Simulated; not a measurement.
Results of the Gaussian-basis code of the program.

Basis-set series for `C[NH][Hf]([Cl])([O]C)[N](C)C`. The species carries charge 0 and has multiplicity 1. Hf: def2 effective core potential. The geometry is a stationary point of PBE0-D4/def2-TZVP. It is one conformer, not always the lowest.

| functional | basis | functions | energy (Eh) | HOMO (eV) | LUMO (eV) |
| --- | --- | --- | --- | --- | --- |
| PBE0-D4 | def2-SVP | 213 | -852.44542 | -6.47 | 0.17 |
| PBE0-D4 | def2-TZVPP | 497 | -853.00404 | -6.52 | 0.05 |
| ωB97M-V | def2-SVP | 213 | -852.72186 | -8.73 | 1.62 |
| ωB97M-V | def2-TZVPP | 497 | -853.29747 | -8.79 | 1.31 |

Give the rows for def2-QZVPP. (An estimate is asked.)

The calculation gave: 
| functional | basis | functions | energy (Eh) | HOMO (eV) | LUMO (eV) |
| --- | --- | --- | --- | --- | --- |
| PBE0-D4 | def2-QZVPP | 940 | -853.03773 | -6.55 | -0.16 |
| ωB97M-V | def2-QZVPP | 940 | -853.32990 | -8.82 | 0.78 |

Positive LUMOs are unbound and depend on the basis.

Wall times of runs on this molecule (22 atoms): PBE0-D4/def2-SVP single point, 14 s; PBE0-D4/def2-TZVP relaxation, 2.3 min. They ran on one NVIDIA H100 GPU, with 4 threads (processor not recorded). Some GPUs were shared, and the program was a development build.
